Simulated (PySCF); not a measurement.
## Checking a proposed structure

A compound C6H12OSi gives the data below (simulated from a calculation) and was assigned the structure `CC(=O)/C=C/[SiH](C)C`.

13C{1H} NMR (computed): δ 254.2 (CH), 153.0 (C), 133.1 (CH2), 25.5 (CH3), -5.3 (CH3, 2C).

1H NMR (600 MHz, computed): δ 12.54 (s, 1H), 5.98 (br s, 1H), 5.44 (br s, 1H), 2.01 (s, 3H), 0.35 (s, 6H).

Computational details: shielding tensors at PBE0/pcSseg-1 (GIAO), GFN2-xTB geometry, in PySCF (one computed conformer, no solvent, non-relativistic, one averaged value for each set of equivalent atoms).

Referencing at the same level of theory: 1H (σ = 31.72 ppm), 13C (σ = 186.93 ppm) vs TMS.

Question: Compare with the shifts computed for the proposed structure, pairing carbons in order of shift.

Answer: Numbering as in the mapped SMILES `[CH3:1][C:2](=[O:3])/[CH:4]=[CH:5]/[SiH:6]([CH3:7])[CH3:8]` (H(Xn): hydrogen on atom n).

```json
{"atom": "C2", "computed for proposal": "197.3", "given list": "254.2", "difference": "-56.9"}
{"atom": "C5", "computed for proposal": "155.8", "given list": "153.0", "difference": "+2.8"}
{"atom": "C4", "computed for proposal": "146.4", "given list": "133.1", "difference": "+13.3"}
{"atom": "C1", "computed for proposal": "33.7", "given list": "25.5", "difference": "+8.2"}
{"atom": "C7", "computed for proposal": "-4.3", "given list": "-5.3", "difference": "+1.0"}
{"atom": "C8", "computed for proposal": "-4.3", "given list": "-5.3", "difference": "+1.0"}
```

The rms difference is 24.1 ppm and the largest -56.9 ppm at C2 (ketone carbonyl carbon). The carbon types in order of shift don't match either: C, CH, CH, CH3, CH3, CH3 for the proposal against CH, C, CH2, CH3, CH3, CH3 in the data. The proposal doesn't fit.

Question: Which isomer fits?

Answer: `O=C[Si](C(=C)C)(C)C`.

1. Carbon types of the structure: 1 × C, 1 × CH, 1 × CH2, 3 × CH3, which accounts for all hydrogens.
2. δC 254.2: carbonyl carbon.
3. δC 153.0: fully substituted alkene carbon; an sp2 carbon of a C=C bond.
4. δC 133.1: terminal =CH2 carbon; as expected for a trigonal carbon in a double bond.
5. δH 12.54: hydrogen on a carbonyl carbon.

This is the structure that produced the data.

Shifts are as computed. Against solution values, carbons near 30 ppm lie about +3 ppm off and those near 130 ppm about +5 ppm. Of 1309 compounds with measured shifts, 239 miss one by over three times the rms of a fit or turn the order of signals round; such compounds aren't used in these exercises. No couplings were computed; multiplicities are counted from neighbouring protons, with m where these are inequivalent, close in shift, in a saturated or five-membered ring or joined by F or P, and br s for small geminal =CH2 splittings.

Time and hardware: of two timed runs behind this (PBE0/pcSseg-1 NMR shielding; inputs of 20 atoms), the shorter took 70 s of wall time and the longer 96 s, on one thread of Arm Neoverse N1 or Intel Xeon at 2.5 GHz. The hosts were shared with other jobs.
